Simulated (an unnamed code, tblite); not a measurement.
Removing and adding an electron: `CCCCCCCCCCCC`. The state is a singlet with charge 0. Geometry: PBE-D4/def2-SVP. The unnamed code, gas phase; energy differences of separate SCF runs; the oxidised species was run as a doublet alone; the reduced species was run as a doublet alone.

| atom | x (Å) | y (Å) | z (Å) |
| --- | --- | --- | --- |
| C1 | -2.296 | 4.187 | 1.779 |
| C2 | -2.555 | 4.311 | 0.276 |
| C3 | -1.284 | 4.339 | -0.588 |
| C4 | -0.370 | 3.110 | -0.469 |
| C5 | -1.034 | 1.785 | -0.863 |
| C6 | -0.085 | 0.580 | -0.912 |
| C7 | 0.509 | 0.179 | 0.445 |
| C8 | 1.457 | -1.027 | 0.398 |
| C9 | 0.796 | -2.357 | 0.017 |
| C10 | 1.755 | -3.550 | 0.051 |
| C11 | 1.104 | -4.883 | -0.329 |
| C12 | 2.068 | -6.069 | -0.286 |
| H13 | -3.240 | 4.245 | 2.359 |
| H14 | -1.812 | 3.223 | 2.040 |
| H15 | -1.631 | 4.998 | 2.143 |
| H16 | -3.132 | 5.240 | 0.079 |
| H17 | -3.216 | 3.480 | -0.056 |
| H18 | -0.695 | 5.247 | -0.329 |
| H19 | -1.581 | 4.465 | -1.653 |
| H20 | 0.025 | 3.041 | 0.568 |
| H21 | 0.523 | 3.268 | -1.114 |
| H22 | -1.868 | 1.557 | -0.162 |
| H23 | -1.510 | 1.909 | -1.862 |
| H24 | 0.747 | 0.795 | -1.622 |
| H25 | -0.633 | -0.285 | -1.344 |
| H26 | -0.322 | -0.033 | 1.156 |
| H27 | 1.059 | 1.043 | 0.875 |
| H28 | 1.941 | -1.144 | 1.392 |
| H29 | 2.287 | -0.814 | -0.314 |
| H30 | 0.348 | -2.284 | -0.999 |
| H31 | -0.058 | -2.551 | 0.706 |
| H32 | 2.201 | -3.635 | 1.068 |
| H33 | 2.613 | -3.352 | -0.632 |
| H34 | 0.663 | -4.795 | -1.348 |
| H35 | 0.244 | -5.075 | 0.351 |
| H36 | 1.567 | -7.018 | -0.566 |
| H37 | 2.496 | -6.205 | 0.729 |
| H38 | 2.920 | -5.923 | -0.983 |

The xTB rows come from tblite. HOMO above LUMO, or a gap near zero within one spin, warns that the state may not be the lowest or that an electron is smeared out.

```csv
level,−HOMO (eV),vertical IE (eV),−LUMO (eV),vertical EA (eV),HOMO–LUMO gap (eV),IE − EA (eV),remarks
GFN2-xTB,11.06,12.91,-0.95,-3.10,12.01,16.01,–
PBE0-D4/def2-SVP,8.34,9.85,-1.67,-2.77,10.01,12.62,HOMO above zero (-1 doublet)
```

Problem. Estimate the rows for GFN1-xTB, PBE-D4/def2-SVP.

Solution. 
| level | −HOMO (eV) | vertical IE (eV) | −LUMO (eV) | vertical EA (eV) | HOMO–LUMO gap (eV) | IE − EA (eV) | remarks |
| --- | --- | --- | --- | --- | --- | --- | --- |
| GFN1-xTB | 12.34 | 14.28 | 3.71 | 1.97 | 8.63 | 12.31 | – |
| PBE-D4/def2-SVP | 6.97 | 9.05 | -0.81 | – | 7.78 | – | gap within one spin near zero (+1 doublet) |

Run but left out: PBE-D4/def2-SVP (charge -1 doublet: an occupied level 0.02 eV above an empty one).   A HOMO above zero means that the electron is unbound at that level or that self-interaction error raises the level; the energy of removing that electron tells which. Raw xTB energy differences between charge states are shifted by several eV; the methods need an empirical correction for them. Sets without diffuse functions give affinities that are too small. A negative affinity means that the extra electron isn't bound; its size then hangs on the basis.

Wall time of the runs with 38 atoms in the input: PBE-D4/def2-SVP single point in the unnamed code (2 runs), 6 to 21 s each on 4 threads; PBE0-D4/def2-SVP single point in the unnamed code (3 runs), 12 s to 2.5 min each on 4 threads. They ran on Arm Neoverse V1. The times give a sense of scale, and aren't a controlled comparison. The hosts were shared, so the times are rough. The unnamed code was a development build.
